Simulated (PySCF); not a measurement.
# Electronic absorption of C2H10NPSi

Compound: C2H10NPSi.
SMILES with atom numbers: `[CH3:1][CH2:2][Si@@H:3]([NH2:4])[PH2:5]` (hydrogens: H6, H7, H8 on C1; H9, H10 on C2; H11 on Si3; H12, H13 on N4; H14, H15 on P5)

Cartesian coordinates in Å at the GFN2-xTB level; atoms count from 1:
```xyz
15
C2H10NPSi angstrom
C     -2.115   -0.180    0.096
C     -0.972    0.692   -0.404
Si     0.738   -0.054   -0.029
N      0.883   -1.533   -0.900
P      2.347    1.235   -0.922
H     -2.039   -0.336    1.169
H     -2.093   -1.152   -0.390
H     -3.079    0.282   -0.112
H     -1.051    1.680    0.053
H     -1.077    0.840   -1.480
H      0.877   -0.189    1.440
H      0.216   -2.272   -0.757
H      1.794   -1.913   -1.096
H      3.365    0.652   -0.192
H      2.202    2.256   -0.003
```

Computed with PySCF 2.14.0, density-fitted response routines, TDDFT PBE0/def2-SVPD, vertical, gas phase, core orbitals frozen in the response.

Question: List the vertical singlet excitations with oscillator strengths and describe the spectrum.

Answer: 

```tsv
state	E (eV)	λ (nm)	ν̃ (cm⁻¹)	f	main configurations (H = HOMO, L = LUMO)
S1	6.16	201.4	49660	0.011	H→L (72%), H-1→L (20%)
S2	6.42	193.2	51760	0.013	H-1→L (58%), H→L+1 (17%)
S3	6.60	187.9	53220	0.010	H→L+1 (70%), H→L (11%), H-1→L (10%)
S4	6.90	179.8	55620	0.124	H→L+2 (65%), H-1→L+2 (18%)
S5	7.04	176.2	56770	0.026	H-1→L+1 (75%), H→L+2 (8%)
S6	7.11	174.3	57370	0.037	H→L+3 (77%)
```

Triplets (Tamm–Dancoff): T1 5.59 eV, H→L (61%), H→L+4 (19%); T2 5.73 eV, H→L+1 (49%), H→L+3 (17%), H-1→L+1 (12%).

The lowest singlet comes at 201 nm (594 kJ/mol) in the ultraviolet; it is weak; its leading configuration is HOMO→LUMO (72%). The strongest level in the table is S4 at 6.90 eV (180 nm, f = 0.124). Löwdin shares by element: HOMO phosphorus 45%, silicon 16%, nitrogen 15%, hydrogen 10% or more; LUMO silicon 22%, phosphorus 15%, nitrogen 10%, hydrogen 9% or more (atoms not listed hold the other 44%). Of the 6 states listed, 6 reach f = 0.01 and none stays under 0.0005. Weighted by f, the mean energy of these states is 6.87 eV. Orbital energies (eV): HOMO-3 -9.41, HOMO-2 -8.36, HOMO-1 -7.43, HOMO -7.14, LUMO 0.23, LUMO+1 0.74, LUMO+2 0.88. No computed singlet lies in the visible range (380 to 750 nm); the lowest, at 201 nm, stands 2.89 eV above its violet end (3.26 eV). Singlets were solved by full linear response, triplets in the Tamm–Dancoff approximation.

One conformer stands for the species.

Time and hardware: the TDDFT PBE0/def2-SVPD run behind this (15 atoms in its input) needed 20 s of wall time on one thread of Arm Neoverse V1, with a peak memory of 0.77 GiB. The host was shared with other jobs, which can slow a run.
